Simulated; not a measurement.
Input (RI-MP2/def2-QZVPPD):
A basis named .json is the Basis Set Exchange file of that set.

Input:
```yaml
crystal:
  periodic: [false, false, false]
  atoms:
    - {symbol: C, position_ang: [-0.00000000, -0.00000000, -1.83145497]}
    - {symbol: I, position_ang: [0.00000000, 0.00000000, 0.20733452]}
basis:
  gaussian:
    orbitals: def2-QZVPPD.json
    fitting: {mean_field: def2-universal-jkfit, correlation: def2-QZVPPD-RIFIT.json}
total_charge: 1
magnetization: {spin_polarized: false}
correlation: {method: mp2, electrons: outside_noble_gas}
```

End of the output:

```
integrals: 0.08 GiB planned
293 factors; integrals over basis functions are off by at most 9.5e-1 eV
449 factors; integrals over basis functions are off by at most 9.0e-1 eV
mean field: 0.28 GiB planned
mean field evaluation 1: about -9089.4734 eV, gradient 1.4e1 eV
mean field evaluation 2: about -9089.6741 eV, gradient 1.3e1 eV
mean field evaluation 4: about -9090.2062 eV, gradient 1.8e0 eV
mean field evaluation 8: about -9090.2659 eV, gradient 1.4e-6 eV
mean field -9090.26594161 eV, -334.0611117507 hartree, gradient 1.4e-6 eV, S^2 0.000000; 0 other end points of the search recorded, 0 dependent functions left out; unrestricted orbitals would lower it
10 core orbitals not correlated
reference -9090.26594161 eV, -334.0611117507 hartree; 5, 5 occupied and 139, 139 virtual orbitals, 449 factors
second order -7.74937018 eV of doubles, -0.00000000 eV of singles
Total energy: -9098.01531179 eV, -334.3458958521 hartree
```

This state (charge 1, singlet) is run at the relaxed geometry of the species with charge 0 and multiplicity 2.
